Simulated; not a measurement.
Geometry (Å), basis def2-TZVPD:
```xyz
1

Au     0.00000     0.00000     0.00000
```

Output of a run of the program:

```
Functional definition: wB97X-V
integrals: 0.02 GiB planned
359 factors; their error is unknown
integrals: 0.05 GiB planned
69 factors; integrals over basis functions are off by at most 8.6e-5 eV
mean field: 0.14 GiB planned
mean field evaluation 1: about -3677.8698 eV, gradient 5.8e1 eV
mean field evaluation 2: about -3679.8196 eV, gradient 4.8e1 eV
mean field evaluation 4: about -3682.8313 eV, gradient 1.3e-1 eV
mean field evaluation 8: about -3682.8593 eV, gradient 6.8e-3 eV
mean field evaluation 16: about -3672.2724 eV, gradient 3.0e1 eV
mean field evaluation 32: about -3682.8313 eV, gradient 1.4e-1 eV
mean field -3682.85932342 eV, -135.3425838042 hartree, gradient 1.2e-5 eV, S^2 0.000000; 2 other end points of the search recorded, 0 dependent functions left out
reference -3682.85932244 eV, -135.3425837678 hartree; 9, 9 occupied and 34, 34 virtual orbitals, 359 factors
Total energy: -3682.85932244 eV, -135.3425837678 hartree
```

Problem. Write an input that produces this run.

Solution. One answer among several that fit: 
Input:
```yaml
crystal:
  periodic: [false, false, false]
  atoms:
    - {symbol: Au, position_ang: [0.00000000, 0.00000000, 0.00000000]}
basis:
  gaussian:
    orbitals: def2-TZVPD
hamiltonian:
  xc: {name: wB97X-V}
total_charge: 1
scf: {lower_state_search: full}
```
